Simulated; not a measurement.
`B[NH][Al]([CH3])[CH3]` + `O=C/C=C\O` → `[CH3][Al-]1([CH3])[O]C=CC=[O+]1` + `BN`  (ligand exchange at the Al–N bond)

Calculated with an electronic-structure code (gas phase, PBE0-D4/def2-TZVP geometries, no zero-point term in ΔE). CCSD(T)/CBS is the MP2 limit (def2-TZVPP, def2-QZVPP) plus CCSD(T) − MP2 in def2-TZVPP, frozen cores. This one scheme is used for every species. One conformer a species, not always the lowest.

| level | ΔE (eV) |
| --- | --- |
| CCSD(T)/def2-TZVPP | -1.79 |
| HF/def2-QZVPP | -2.05 |

Q: What does CCSD(T)/CBS give? (Estimate.)

A: The calculation gave: -1.80 eV. The listed levels differ from it by 0.01, -0.25 eV.

Largest T1 diagnostic among the species: 0.018.

The D4 term adds −0.09 eV with B3LYP and −0.05 eV with PBE0; it sums over pairs of atoms, weighted by their polarisabilities, and B3LYP, whose exchange is more repulsive, gets the larger term. In def2-TZVPP, CCSD(T) changes the Hartree–Fock value by +0.25 eV (the triples alone add +0.04 eV) and MP2 changes it by +0.27 eV. From PBE to PBE0 (25 % exact exchange), in def2-TZVPP and without D4, ΔE moves by −0.12 eV.

B3LYP here is the variant with VWN-RPA as its local correlation; programs differ in this.

CCSD(T)/CBS has its own doubt, a few kJ/mol and more with outer-core shells, so smaller differences from it don't rank the levels.

Wall-clock times of runs on species here (6 to 17 atoms): PBE0-D4/def2-TZVPP single point (4 runs), 0.65 to 3.6 s each on 2 to 4 threads, plus one NVIDIA H100 GPU for one of the runs; PBE0-D4/def2-TZVP vibrational analysis (2 runs), 9 to 84 s each on 2 threads. They ran on AMD EPYC 7R13 or Arm Neoverse V2 (where recorded). Some hosts and some GPUs were shared, and the program was a development build.
